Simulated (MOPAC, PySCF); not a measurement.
C$_{10}$H$_{9}$N, SMILES `Cc1ccc2cccnc2c1`, neutral singlet in the gas phase. 

Cartesian coordinates (Å):
```xyz
20

C      3.2663    -0.4955     0.2419
C      1.8094    -0.1214     0.1651
C      1.4165     1.2289     0.4048
C      0.0964     1.6121     0.3453
C     -0.9184     0.6643     0.0412
C     -2.2970     0.9870    -0.0369
C     -3.2043    -0.0045    -0.3389
C     -2.7226    -1.3213    -0.5621
N     -1.4541    -1.6618    -0.4994
C     -0.5406    -0.6965    -0.2023
C      0.8338    -1.0534    -0.1319
H      3.4218    -1.5618     0.0251
H      3.6762    -0.2874     1.2446
H      3.8645     0.0903    -0.4760
H      2.1864     1.9691     0.6399
H     -0.1891     2.6511     0.5313
H     -2.6204     2.0160     0.1432
H     -4.2741     0.2033    -0.4084
H     -3.4359    -2.1198    -0.8033
H      1.0851    -2.0987    -0.3231
```
Charge 0, spin multiplicity 1.

All levels are single points at this geometry (B3LYP-D3(BJ)/def2-SVP); Pople sets use spherical d functions. Orbital energies aren't observables, and empty levels follow the basis.

```
level                            HOMO (eV)  LUMO (eV)  gap (eV)  dipole (D)  vertical IE, Delta-SCF (eV)
-------------------------------  ---------  ---------  --------  ----------  ---------------------------
TPSSh-D3(BJ)/def2-TZVP in PySCF      -6.11      -1.87      4.24        1.97                         8.15
B3LYP/6-311+G** in PySCF             -6.51      -1.71      4.80        2.12                            –
BP86/6-31G* in PySCF                 -5.56      -2.06      3.50        1.94                            –
HF/3-21G in PySCF                    -8.34       2.31     10.64        2.23                            –
PM3 in MOPAC                         -9.10      -0.65      8.45        1.81                            –
PM6 in MOPAC                         -9.17      -0.64      8.53        2.31                            –
```
